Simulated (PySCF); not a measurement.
This PySCF input asks for the NMR shieldings of SMILES C1[CH2][GeH2][CH2]1, C3H8Ge; the geometry comes from GFN2-xTB.

```python
import basis_set_exchange as bse
import numpy as np
from pyscf import gto, dft
from pyscf.prop import nmr

atoms = """
C    -0.999049    0.383868    0.269962
C     0.199803    1.155332   -0.314246
Ge    1.333631   -0.459143   -0.058545
C    -0.551954   -1.077977    0.078899
H    -1.951389    0.620271   -0.206068
H    -1.094219    0.603708    1.333541
H     0.049278    1.376968   -1.370142
H     0.424777    2.087891    0.197987
H     2.144480   -0.508393    1.213891
H     2.226638   -0.954868   -1.175481
H    -0.869821   -1.749996    0.872593
H    -0.910978   -1.478346   -0.868418
"""
names = dict.fromkeys(["C", "Ge", "H"], "pcSseg-1")
basis = {el: gto.basis.parse(bse.get_basis(n, elements=[el], fmt="nwchem")) for el, n in names.items()}
mol = gto.M(atom=atoms, basis=basis, charge=0, verbose=0)
mf = dft.RKS(mol, xc="PBE0")
mf.grids.level = 2
mf.grids.alignment = dft.numint.BLKSIZE   # the property module wants whole blocks of grid points
mf.conv_tol = 1e-9
mf.kernel()

calc = nmr.RKS(mf)   # GIAO
C = mf.mo_coeff
Co = C[:, mf.mo_occ > 0]
resp = mf.gen_response(singlet=True, hermi=2)
def vind(x):   # induced exchange potential for any number of trial vectors
    d = np.einsum("pi,xij,qj->xpq", C, 2 * x.reshape(-1, C.shape[1], Co.shape[1]), Co, optimize=True)
    return np.einsum("xpq,pi,qj->xij", resp(d - d.transpose(0, 2, 1)), C, Co, optimize=True).ravel()
mo1, _ = nmr.rhf.solve_mo1(calc, with_cphf=vind)
sigma = calc.kernel(mo1)
for i, s in enumerate(sigma):   # ppm
    print("%2d %-2s %9.2f" % (i, mol.atom_pure_symbol(i), np.trace(s) / 3))
```

Q: Give the expected output.

A: 
```
 0 C     160.04
 1 C     167.43
 2 Ge   1443.69
 3 C     167.40
 4 H      29.54
 5 H      29.30
 6 H      29.68
 7 H      30.07
 8 H      26.92
 9 H      26.84
10 H      30.07
11 H      29.68
```

These numbers come from an equivalent density-fitted implementation of the same equations, which agrees with the script to about 0.01 ppm for H and up to a few tenths of a ppm for heavy atoms, so last digits may differ.

Relativistic effects, spin–orbit coupling among them, are left out; they matter for Ge and for the light atoms bonded to it.

Size and cost of the density-fitted run: 132 basis functions, 15 s wall time on 1 thread of an Arm Neoverse V1, shared host.
